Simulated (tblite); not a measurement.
C$_{2}$H$_{6}$O$_{2}$, charge -1, doublet, at the geometry of the source list (a state made from the parent by changing its charge; the spin is typed, not shown lowest); GFN1-xTB in tblite.

Here is a job for tblite.
```
$ tblite run mol.xyz --method gfn1 --charge -1 --spin 1 --guess eeq --json tblite.json --no-restart

# file mol.xyz
10

O      1.30260000    -0.68770000     0.16370000
C      0.54770000     0.48680000    -0.07300000
C     -0.89320000     0.05090000    -0.34010000
O     -1.44480000    -0.61330000     0.76470000
H      2.21430000    -0.44810000     0.34940000
H      0.57520000     1.14410000     0.80610000
H      0.93500000     1.03380000    -0.94260000
H     -1.51960000     0.92540000    -0.52550000
H     -0.90580000    -0.59780000    -1.22740000
H     -0.81140000    -1.29420000     1.02450000
```

Problem. What does tblite print? Leave out banner, timings and long lists.

Solution. 
```
xTB calculator
 | screened Coulomb repulsion
 | Coulomb electrostatics
 |  * isotropic Klopman-Ohno-Mataga-Nishimoto electrostatics
 |  * onsite third-order electrostatics
 | DFT-D3(BJ) dispersion correction

halogen bonding energy    0.0000000000000E+00 Eh
repulsion energy          1.2792142488263E-01 Eh
dispersion energy        -2.2647870840104E-03 Eh
number of electrons       2.7000000000000E+01 e
integral cutoff           1.9731147476801E+01 bohr

------------------------------------------------------------
  cycle        total energy    energy error   density error
------------------------------------------------------------
      1     -16.78606150202  -1.6911718E+01   4.8060260E-01
      2     -16.77908170968   6.9797923E-03   3.1235178E-01
      3     -16.77066873015   8.4129795E-03   2.0413401E-01
      4     -16.80735145865  -3.6682729E-02   1.4193231E-01
      5     -16.81896351293  -1.1612054E-02   1.0739628E-01
      6     -16.83739091906  -1.8427406E-02   7.8111544E-02
      7     -16.81246144098   2.4929478E-02   9.6076110E-02
      8     -16.84075809756  -2.8296657E-02   6.5742081E-02
      9     -16.86219380776  -2.1435710E-02   9.5060816E-03
     10     -16.85053729715   1.1656511E-02   4.7556167E-02
     11     -16.86230703971  -1.1769743E-02   5.8495853E-03
     12     -16.86211247156   1.9456815E-04   8.1912139E-03
     13     -16.86209879403   1.3677532E-05   8.7361878E-03
     14     -16.86231044734  -2.1165331E-04   5.8304795E-03
     15     -16.86249020769  -1.7976035E-04   6.4107128E-04
     16     -16.86249176158  -1.5538855E-06   1.3852862E-04
     17     -16.86249165684   1.0473814E-07   1.8919787E-04
     18     -16.86249181464  -1.5780050E-07   7.4680112E-06
------------------------------------------------------------

electronic energy        -1.6988148452441E+01 Eh
total energy             -1.6862491814643E+01 Eh

Post processing:
 | Mayer-Wiberg bond orders

[Info] JSON dump of results written to 'tblite.json'
```
